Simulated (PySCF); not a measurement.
Species: C₂H₅ClNO₄S₂ (charge -1).
Bonds: C1–C2, C2–S3, S3–O4 (double), S3–O5 (double), S3–N6, N6–S7, S7–O8 (double), S7–O9 (double), S7–Cl10. Hydrogens: H11, H12, H13 on C1; H14, H15 on C2.

Torsions of this conformer, `[CH3:1][CH2:2][S:3](=[O:4])(=[O:5])[N-:6][S:7](=[O:8])(=[O:9])[Cl:10]`: C1–C2–S3–O4 67°, C2–S3–N6–S7 -55°, S3–N6–S7–O8 -158°.

The closed-shell ground state was solved at several levels (PySCF, density fitting, gas phase, non-relativistic). Isolated species at its PBE0-D3(BJ)/def2-SVP geometry (one conformer only). No diffuse functions stand in pcSseg-1, which bears on an anion's orbital energies.

```csv
level,basis functions,total energy (Eh),HOMO (eV),LUMO (eV),gap (eV)
KT3/pcSseg-1,216,-1706.0371,-2.40,1.51,3.91
PBE0/pcSseg-1,216,-1690.4341,-3.90,2.26,6.16
```

Q: What might PBE0/def2-SVPD (273 basis functions) give for the same quantities?

A: Total energy -1689.8696 Eh, HOMO -4.12 eV, LUMO 1.91 eV, gap 6.03 eV.

Q: Over all these levels, which gives the widest orbital gap and which the narrowest?

A: PBE0/pcSseg-1 (global hybrid, 25 % exact exchange) has the widest, 6.16 eV, and KT3/pcSseg-1 (GGA) the narrowest, 3.91 eV. The two share the basis. From the narrowest to the widest the HOMO moves by -1.50 eV and the LUMO by +0.75 eV.

Wall time of the runs with 15 atoms in the input: PBE0/pcSseg-1 NMR shielding, 50 s; KT3/pcSseg-1 NMR shielding, 69 s; TDDFT PBE0/def2-SVPD, 8.5 min. They ran on one thread of Intel Xeon Platinum 8488C. This isn't a like-for-like benchmark. The hosts were shared, so the times are rough.
